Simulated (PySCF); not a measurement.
C2H6BO2 (SMILES CO[B]OC), doublet, geometry from GFN2-xTB; CCSD/STO-3G (PySCF).

This input is right and runs as meant.

PySCF was given this input:
```python
from pyscf import gto, scf, cc

mol = gto.M(
    atom='''
C     1.94644984    0.59799842    0.28473261
O     1.31633345   -0.63390703   -0.07185778
B     0.00332445   -0.81834504   -0.20905919
O    -0.87585325    0.20696569   -0.01806442
C    -2.27167056    0.13785852   -0.11124569
H     1.20515373    1.38947060    0.39223415
H     2.47657843    0.45150328    1.22710755
H     2.65933104    0.85508520   -0.50002597
H    -2.70255446   -0.03000945    0.88069122
H    -2.63289766    1.09321993   -0.49828473
H    -2.59475070   -0.66715519   -0.77797028
''',
    basis='sto-3g',
    spin=1,
    verbose=4,
)

mf = scf.UHF(mol)
mf.kernel()

mycc = cc.CCSD(mf)
mycc.kernel()
print('E(CCSD) = %.10f' % mycc.e_tot)
mf.analyze()
```

It converges to -250.65235 Eh.

Edit:
```diff
-H    -2.59475070   -0.66715519   -0.77797028
+Hh    -2.59475070   -0.66715519   -0.77797028
 ''',
```

Problem. What happens when this is run?

Solution. The element symbol of atom 11 was typed as Hh. The program stops before any SCF cycle: `RuntimeError: Unsupported atom symbol HH`.

Edit:
```diff
-mf = scf.UHF(mol)
+mf = scf.RHF(mol)
 mf.kernel()
```

Problem. What does the program do after this edit?

Solution. A restricted method was typed for an open shell. The run ends without an error and gives nearly the same energy, 7.2 µEh from the correct input's -250.65235 Eh.

Edit:
```diff
     spin=1,
+    max_memory=4,
 )
```

Problem. Predict the outcome of the edited job.

Solution. max_memory was typed in GB, but PySCF reads MB. The program accepts it and gives the same energy as the correct input, -250.65235 Eh, so here the slip does no harm.

Edit:
```diff
 mf = scf.UHF(mol)
-mf.kernel()
+mf.kernel
+print('E =', mf.e_tot)
 print('E(CCSD) = %.10f' % mycc.e_tot)
-mf.analyze()
```

Problem. What happens when this is run?

Solution. mf.kernel was named but not called. The script prints E = 0, as no SCF has run by then; the correlated step runs the SCF itself and ends at -250.65235 Eh, so the printed SCF energy alone is wrong.
